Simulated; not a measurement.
Reactions of CH9AlOSi2 (`C[SiH]([AlH2])O[SiH3]`).

Gas-phase electronic energies from the program, PBE0-D4/def2-TZVP geometries. CCSD(T)/CBS is the MP2 limit (def2-TZVPP, def2-QZVPP) plus CCSD(T) − MP2 in def2-TZVPP, frozen cores. This one scheme is used for every species, atoms too. Functionals use def2-TZVPP. Open shells (•) are unrestricted, without spin–orbit coupling. Spin–orbit coupling would lower the free atoms: a little for Al, C, O, Si. Elements past krypton have def2 core potentials. Bonds to Sb are less sure, by a few kJ/mol each and by 10 to 20 or more in all where they break to atoms, as the def2 sets lack core-valence functions. One conformer a species, not always the lowest.

```
                                                                   reaction  MP2/CBS(def2) (kJ/mol)  PBE0-D4 (kJ/mol)  ωB97M-V (kJ/mol)  CCSD(T)/CBS(def2) (kJ/mol)
              `C[SiH]([AlH2])O[SiH3]` + CH₄ → `C[SiH](C)[AlH2]` + `O[SiH3]`                     114               105               111                         113
       `C[SiH]([AlH2])O[SiH3]` + `OBF` → `C[SiH](O)O[SiH3]` + `F[BH][AlH2]`                      64                76                63                          64
                     `C[SiH]([AlH2])O[SiH3]` → Al• + C• + 9 H• + O• + 2 Si•                    4628              4545              4606                        4616
              `C[SiH]([AlH2])O[SiH3]` + H₂S → `C[SiH](S)O[SiH3]` + `[AlH3]`                     -98               -79               -92                         -86
    `C[SiH]([AlH2])O[SiH3]` + `[SbH3]` → `C[SiH]([AlH2])[SbH2]` + `O[SiH3]`                      25                23                42                          34
`C[SiH]([AlH2])O[SiH3]` + `CC(N)=S` → `CC(=S)[NH][AlH2]` + `C[SiH2]O[SiH3]`                    -120               -92              -111                        -111
        `C[SiH]([AlH2])O[SiH3]` → `[AlH2][SiH2]O[SiH3]` + `[CH2]` (triplet)                     494               478               483                         479
                   `C[SiH]([AlH2])O[SiH3]` → `[CH3][AlH2]` + `[SiH]O[SiH3]`                     195               203               171                         186
                      `C[SiH]([AlH2])O[SiH3]` → `[CH3][AlH][O][SiH2][SiH3]`                     -72               -71               -72                         -70
`C[SiH]([AlH2])O[SiH3]` + `C=COC=C` → `C=C[SiH](C)O[SiH3]` + `C=C[O][AlH2]`                    -236              -199              -223                        -223
```

Largest T1 diagnostic: 0.018, for Al•.

Wall times of runs on species here (3 to 16 atoms): PBE0-D4/def2-TZVPP single point (23 runs), 0.25 to 8 s each on 2 to 4 threads, plus one NVIDIA H100 GPU for 2 of the runs; wB97M-V/def2-TZVPP single point (23 runs), 0.7 to 31 s each on 2 to 4 threads, plus one NVIDIA H100 GPU for 2 of the runs; PBE0-D4/def2-TZVP relaxation (23 runs), 0.6 s to 6.5 min each on 2 to 4 threads, plus one NVIDIA H100 GPU for 2 of the runs; PBE0-D4/def2-TZVP vibrational analysis (17 runs), 1.7 s to 7.6 min each on 2 to 4 threads, plus one NVIDIA H100 GPU for one of the runs. They ran on various AMD EPYC, Arm Neoverse and Intel Xeon processors (where recorded). Some hosts and some GPUs were shared with other jobs. The program was a development build.
